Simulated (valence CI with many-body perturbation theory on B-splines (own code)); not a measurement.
Values are calculated unless marked as measured or tabulated.
**Mc⁸²⁺ in three bases**

Method: relativistic CI+MBPT: five valence electrons over a frozen Dirac-Fock core [Ar] 3d10, a basis of 9 s, 9 p, 8 d, 6 f, 3 g, 1 h functions for each j, with the one-electron correlation potential Σ1, the two-electron term Σ2, the three-electron term Σ3, Breit, model QED; selected CI, second order for the rest, scaled by the run's own slope (own B-spline code, finite nucleus).

The last digits are not significant, and no measured levels were compared; by estimate large intervals hold to a few tenths of a per cent, small ones and those within an open d or f shell to about a per cent. Among the levels kept, up to 740 cm⁻¹ of a level comes from second order outside the variational space, and about a tenth of that is noise between levels of different J, which matters for small intervals. The start configuration was taken from a lighter ion of the sequence.

The reference run has the lowest level (4s^2 4p1/2^2 4p3/2) J=3/2 and an ionisation energy of 7077.89 eV. Its largest variational space holds 20000 state functions.

Levels are named by their leading jj configuration (3d3/2^4 stands for four electrons in 3d with j = 3/2), which in mixed levels can hold well under half, so a name can repeat and another be missing. Letters in brackets count levels of one name in rising energy.

Changed runs:
A. basis 6 s, 6 p, 5 d, 3 f, 1 g
B. basis 5 s, 5 p, 4 d, 2 f

Excitation energies of the reference run in cm⁻¹, and shifts in cm⁻¹:

```
                             Level  Reference      A      B
        (4s^2 4p1/2^2 4d3/2) J=3/2    2510230   +124   +996
        (4s^2 4p1/2^2 4d5/2) J=5/2    4189430   +165  +1137
        (4s^2 4p1/2^2 4f5/2) J=5/2    6844090   +893  +3742
        (4s^2 4p1/2^2 4f7/2) J=7/2    7388990  +1048  +4040
        (4s^2 4p1/2 4p3/2^2) J=3/2    8907430   -248   -871
        (4s^2 4p1/2 4p3/2^2) J=5/2    8978550    -80   -256
        (4s^2 4p1/2 4p3/2^2) J=1/2    9083800    -40    -67
        (4s 4p1/2^2 4p3/2^2) J=5/2   10686800   -254   -889
        (4s 4p1/2^2 4p3/2^2) J=1/2   10915100   -107   -241
        (4s 4p1/2^2 4p3/2^2) J=3/2   10926100   -143   -311
(4s^2 4p1/2 4p3/2 4d3/2) J=5/2 [a]   11393800   -150   -111
(4s^2 4p1/2 4p3/2 4d3/2) J=3/2 [a]   11411000   -185   -216
            Ionisation energy (eV)    7077.89  -0.06  -0.21
```

Timing: 3 timed runs behind this needed 28 to 53 s of wall time each, on one thread of Arm Neoverse V2. The hosts were shared with other jobs.
